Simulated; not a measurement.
Rf2+, configuration [Xe] 4f14 5d10 5f14 6s1.75 6p6 7s2 6f0.25 (fractional occupations, a model configuration).

Method: scalar-relativistic Kohn-Sham, SOGGA, spin-polarised, spherical densities, finite nucleus; open shells are filled with parallel spins first (spin-orbit coupling, left out, can overturn this in heavy ions); Fermi nuclear charge, rms radius 5.95 fm (estimated from 0.836 A^(1/3) + 0.57 fm); computed with a radial shooting solver on a logarithmic mesh with Libxc functionals.

Energy parts (hartree):
| part | energy |
|---|---|
| total | -38449.7832 |
| kinetic | 48082.6059 |
| electron-nucleus | -99899.9647 |
| Hartree | 13949.9987 |
| exchange-correlation | -582.4230 |

Orbitals (lengths in bohr, moments of r in powers of bohr; r(max) is where P^2 peaks):
\begin{tabular}{lrrrrr}
orbital & occ. & eigenvalue (hartree) & <r^2> & r(max) & <1/r> \\ \hline
1s up & 1 & -5792.353 & 0.0001812 & 0.006355 & 156.2 \\
1s down & 1 & -5792.352 & 0.0001812 & 0.006355 & 156.2 \\
2s up & 1 & -1138.910 & 0.002661 & 0.03948 & 36.91 \\
2s down & 1 & -1138.910 & 0.002661 & 0.03948 & 36.91 \\
2p up & 3 & -897.8052 & 0.002577 & 0.03521 & 28.35 \\
2p down & 3 & -897.8047 & 0.002577 & 0.03521 & 28.35 \\
3s up & 1 & -299.0282 & 0.01714 & 0.1130 & 13.39 \\
3s down & 1 & -299.0276 & 0.01714 & 0.1130 & 13.39 \\
3p up & 3 & -233.8708 & 0.01950 & 0.1191 & 11.04 \\
3p down & 3 & -233.8703 & 0.01950 & 0.1191 & 11.04 \\
3d up & 5 & -187.8119 & 0.01646 & 0.09804 & 10.07 \\
3d down & 5 & -187.8114 & 0.01646 & 0.09804 & 10.07 \\
4s up & 1 & -82.04821 & 0.07721 & 0.2503 & 5.874 \\
4s down & 1 & -82.04739 & 0.07721 & 0.2503 & 5.874 \\
4p up & 3 & -60.88230 & 0.09390 & 0.2740 & 4.962 \\
4p down & 3 & -60.88137 & 0.09390 & 0.2740 & 4.962 \\
4d up & 5 & -43.33030 & 0.1013 & 0.2764 & 4.466 \\
4d down & 5 & -43.32928 & 0.1013 & 0.2764 & 4.466 \\
4f up & 7 & -26.04059 & 0.09407 & 0.2349 & 4.123 \\
4f down & 7 & -26.03962 & 0.09407 & 0.2349 & 4.123 \\
5s up & 1 & -20.03465 & 0.3084 & 0.5050 & 2.745 \\
5s down & 1 & -20.03312 & 0.3084 & 0.5050 & 2.745 \\
5p up & 3 & -13.15448 & 0.4038 & 0.5695 & 2.303 \\
5p down & 3 & -13.15271 & 0.4037 & 0.5695 & 2.303 \\
5d up & 5 & -7.02103 & 0.5375 & 0.6318 & 1.943 \\
5d down & 5 & -7.01821 & 0.5373 & 0.6318 & 1.943 \\
5f up & 7 & -1.43374 & 1.039 & 0.7415 & 1.415 \\
5f down & 7 & -1.42883 & 1.038 & 0.7412 & 1.415 \\
6s up & 1 & -3.62745 & 1.440 & 1.045 & 1.177 \\
6s down & 0.75 & -3.62005 & 1.441 & 1.045 & 1.177 \\
6p up & 3 & -1.99382 & 2.300 & 1.274 & 0.9048 \\
6p down & 3 & -1.98782 & 2.304 & 1.275 & 0.9040 \\
6d up & 0 & -0.72845 & 5.417 & 1.779 & 0.5823 \\
6d down & 0 & -0.72474 & 5.401 & 1.781 & 0.5824 \\
6f up & 0.25 & -0.19922 & 38.60 & 4.960 & 0.2054 \\
7s up & 1 & -0.78722 & 8.601 & 2.507 & 0.4531 \\
7s down & 1 & -0.78315 & 8.552 & 2.504 & 0.4545 \\
7p up & 0 & -0.49581 & 15.05 & 3.303 & 0.3400 \\
7p down & 0 & -0.48871 & 14.82 & 3.290 & 0.3425 \\
\end{tabular}

The highest occupied level is 6f up at -5.421 eV. The configuration is held as typed, so some empty levels lie below it. The spin density at the nucleus is 1342 e/bohr^3 (1s 4, 2s 1, 3s 0, 4s -0, 5s 1, 6s 1342, 7s -7). The electron density at the nucleus is 1.948e+07 e/bohr^3 (large components only).

Run on one thread of a shared host, so times are rough (Arm Neoverse V2): 0.39 s of CPU time, 0.39 s wall, 16 iterations on 2338 mesh points.
